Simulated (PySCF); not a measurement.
# Unknowns

Method: structure optimised with GFN2-xTB, shielding tensors at PBE0/pcSseg-1 (GIAO), in PySCF (isolated molecule, rapidly exchanging positions averaged, non-relativistic, one computed conformer).

Referencing at the same level of theory: ¹H (31.72 ppm), ¹³C (186.93 ppm) against TMS. Where no couplings were computed, multiplicities follow the n + 1 count of equivalent neighbours, and m marks all less simple cases (inequivalent or close neighbours, rings, F or P nearby). Shifts are as computed. Against solution values, carbons near 30 ppm lie about +3 ppm off and those near 130 ppm about +5 ppm. Of 1211 compounds with measured shifts, 218 miss one by over three times the rms of a fit or turn the order of signals round; such compounds aren't used in these exercises.

(1) C5H14N2Si. ¹H NMR (500 MHz, computed): δ 4.93 (s, 3H), 3.34 (s, 3H), 2.28 (q, 2H), 1.99 (s, 3H), 1.15 (t, 3H). ¹³C{¹H} NMR (computed): δ 141.7 (C), 52.2 (CH3), 29.5 (CH3), 27.9 (CH2), 16.0 (CH3). Give a structure.

(2) C8H12N2. ¹H NMR (600 MHz, computed): δ 9.19 (s, 1H), 3.37 (q, 2H), 2.31 (s, 3H), 2.26 (s, 3H), 1.26 (t, 3H). ¹³C{¹H} NMR (computed): δ 166.1, 155.4, 139.8, 137.1, 33.3, 18.8, 16.6, 15.9. What is it?

(3) C6H9NO2. ¹H NMR (400 MHz, computed): δ 4.20 (m, 1H), 4.03 (m, 1H), 3.97 (m, 1H), 3.82 (m, 1H), 3.68 (m, 1H), 3.36 (m, 1H), 1.07 (d, 3H). ¹³C{¹H} NMR (computed): δ 120.5 (C), 76.0 (CH2), 75.5 (CH), 73.8 (CH2), 65.3 (CH), 18.6 (CH3). Give a structure.

## Answers

(1) SMILES N(=C(/CC)C)/N(C)[SiH3]. Rings plus π bonds: 1 (no ring in the answer). 5 carbon signals for 5 carbons: no two carbons are equivalent. Carbon types of the structure: 1 × C, 1 × CH2, 3 × CH3, leaving 3 H on heteroatoms. δC 141.7: C=N carbon. δC 52.2: methyl carbon bonded to N; pulled downfield by the heteroatom. δC 29.5, 16.0: methyl carbon; saturated and bonded to C and H only. δH 3.34: hydrogen on a methyl carbon bonded to N; its carbon carries N, an electronegative neighbour.

The data come from this structure; uniqueness wasn't tested.

(2) SMILES CCc1nncc(C)c1C. Rings plus π bonds: 4 (1 ring in the answer). 8 carbon signals for 8 carbons: no two carbons are equivalent. Carbon types of the structure: 3 × C, 1 × CH, 1 × CH2, 3 × CH3, which accounts for all hydrogens. δC 166.1: substituted aromatic carbon next to a ring nitrogen. δC 155.4: aromatic CH next to a ring nitrogen; the adjacent pyridine-type nitrogen withdraws density from it. δC 139.8, 137.1: substituted aromatic carbon. δH 9.19: hydrogen on an aromatic CH next to a ring nitrogen; ring current plus the neighbouring ring nitrogen.

The data come from this structure; uniqueness wasn't tested.

(3) `C[C@@H]1CO[C@@H](C#N)CO1`. Rings plus π bonds: 3 (1 ring in the answer). 6 carbon signals for 6 carbons: no two carbons are equivalent. Carbon types of the structure: 1 × C, 2 × CH, 2 × CH2, 1 × CH3, which accounts for all hydrogens. δC 120.5: nitrile carbon; C≡N carbons fall here, among the sp2 signals but without a proton. δC 76.0, 73.8: sp3 CH2 bonded to O; deshielded by the electronegative neighbour. δC 75.5: sp3 CH bonded to O; pulled downfield by the heteroatom. δC 65.3: sp3 CH bonded to O, α to a nitrile; the inductive effect lowers its shielding.

The data come from this structure; uniqueness wasn't tested.

Cost: 3 timed runs behind this (PBE0/pcSseg-1 NMR shielding; inputs of 18 to 22 atoms) took 33 s to 1.7 min of wall time each, on one thread of Arm Neoverse N1 or Arm Neoverse V1 (where recorded). Some hosts were shared with other jobs, which can slow a run.
